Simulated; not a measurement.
Results of a calculation; reference values are marked as such.
Problem. Pu18+, 76 electrons, occupied as [Xe] 4f14 5d8. Level of theory: scalar-relativistic Kohn-Sham, SCAN, spin-polarised, spherical densities, finite nucleus; open shells are filled with parallel spins first (spin-orbit coupling, left out, can overturn this in heavy ions); meta-GGA in the generalised Kohn-Sham scheme; Fermi nuclear charge, rms radius 5.8948 fm (a radial shooting solver on a logarithmic mesh with Libxc functionals). Some entries of the table are withheld. Estimate them.

| orbital | occ. | eigenvalue (eV) | <r^2> (bohr^2) |
|---|---|---|---|
| 1s up | 1 | -122672.2 | 0.0002464 |
| 1s down | 1 | -122672.1 | 0.0002464 |
| 2s up | 1 | -23460.90 | 0.003666 |
| 2s down | 1 | -23460.54 | 0.003666 |
| 2p up | 3 | -19414.78 | 0.003316 |
| 2p down | 3 | -19414.40 | 0.003316 |
| 3s up | 1 | -6251.401 | 0.02346 |
| 3s down | 1 | -6251.212 | 0.02345 |
| 3p up | 3 | -5129.316 | 0.02537 |
| 3p down | 3 | -5129.078 | 0.02537 |
| 3d up | 5 | -4182.853 | 0.02119 |
| 3d down | 5 | -4182.462 | 0.02119 |
| 4s up | 1 | -1885.146 | 0.1075 |
| 4s down | 1 | -1884.501 | 0.1075 |
| 4p up | 3 | -1516.695 | 0.1258 |
| 4p down | 3 | -1516.145 | 0.1257 |
| 4d up | 5 | -1154.842 | 0.1367 |
| 4d down | 5 | -1154.183 | 0.1366 |
| 4f up | 7 | -777.4373 | 0.1331 |
| 4f down | 7 | -776.7073 | 0.1329 |
| 5s up | 1 | -687.0874 | (1) |
| 5s down | 1 | -683.9303 | (2) |
| 5p up | 3 | -567.6761 | (3) |
| 5p down | 3 | -564.2030 | (4) |
| 5d up | 5 | -439.9464 | 0.6770 |
| 5d down | 3 | -436.5009 | 0.6779 |

Solution. 
(1) 5s up <r^2> (bohr^2): 0.4409
(2) 5s down <r^2> (bohr^2): 0.4397
(3) 5p up <r^2> (bohr^2): 0.5411
(4) 5p down <r^2> (bohr^2): 0.5404

Time and hardware: the calculation behind this took 0.27 s on one thread (processor not recorded).
